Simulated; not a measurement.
Consider the formal exchange of groups at the Si–C bond: `N#C[Si](F)(F)C#N` + `COCF` → `N#C[SiH](F)F` + `N#CCOCF`.

Computed with an electronic-structure code on PBE0-D4/def2-TZVP structures; ΔE is electronic, products minus reactants. CCSD(T)/CBS is the MP2 limit (def2-TZVPP, def2-QZVPP) plus CCSD(T) − MP2 in def2-TZVPP, frozen cores. This one scheme is used for every species. One conformer a species, not always the lowest.

`N#C[Si](F)(F)C#N`:

```xyz
7

N    -1.346   -1.896   -1.370
C    -0.658   -1.076   -0.947
Si    0.415    0.223   -0.253
F     0.334    1.494   -1.160
F     1.886   -0.305   -0.193
C    -0.135    0.651    1.431
N    -0.496    0.910    2.492
```

`COCF`:

```xyz
9

C     0.136    0.157    1.155
O    -0.518    0.634   -0.003
C    -0.169   -0.021   -1.146
F    -0.662   -1.313   -1.158
H     1.225    0.180    1.024
H    -0.140    0.821    1.972
H    -0.175   -0.863    1.396
H     0.921   -0.109   -1.255
H    -0.619    0.514   -1.984
```

`N#C[SiH](F)F`:

```xyz
6

N     0.451   -2.046   -1.235
C     0.250   -1.071   -0.658
Si   -0.136    0.449    0.302
F    -0.420    1.601   -0.732
F     1.144    0.815    1.141
H    -1.290    0.251    1.182
```

`N#CCOCF`:

Cartesian coordinates in Å:
```
N -0.382 0.467 3.170
C -0.300 0.486 2.025
C -0.201 0.554 0.573
O -0.004 -0.744 0.062
C 0.337 -0.759 -1.266
F -0.712 -0.332 -2.048
H 0.639 1.212 0.311
H -1.119 1.002 0.177
H 0.560 -1.794 -1.525
H 1.182 -0.091 -1.479
```

```json
{"species": "`N#C[Si](F)(F)C#N`", "MP2/def2-TZVPP energy (Eh)": "-674.02647"}
{"species": "`COCF`", "MP2/def2-TZVPP energy (Eh)": "-253.87382"}
{"species": "`N#C[SiH](F)F`", "MP2/def2-TZVPP energy (Eh)": "-581.93422"}
{"species": "`N#CCOCF`", "MP2/def2-TZVPP energy (Eh)": "-345.94805"}
```

**Question.** Work out ΔE.

**Answer.** ΔE = (-581.93422) + (-345.94805) − (-674.02647) − (-253.87382) = 0.01802 Eh = +47.3 kJ/mol. CCSD(T)/CBS gives +45.3 kJ/mol.

Largest T1 diagnostic among the species: 0.014.

In def2-TZVPP, CCSD(T) changes the Hartree–Fock value by +8.5 kJ/mol (the triples alone add +1.5 kJ/mol) and MP2 changes it by +10.9 kJ/mol.

Wall-clock times of runs on species here (6 to 10 atoms): PBE0-D4/def2-TZVPP single point (4 runs), 1.4 to 16 s each on 2 to 4 threads; PBE0-D4/def2-TZVP relaxation (4 runs), 11 to 92 s each on 2 to 4 threads; PBE0-D4/def2-TZVP vibrational analysis (3 runs), 52 s to 3.9 min each on 2 to 4 threads; CCSD(T)/def2-QZVPP single point, 2.7 min on one NVIDIA H100 GPU, with 2 threads. They ran on various Arm Neoverse and Intel Xeon processors (where recorded). Some hosts and some GPUs were shared, so the times are rough. The program was a development build.
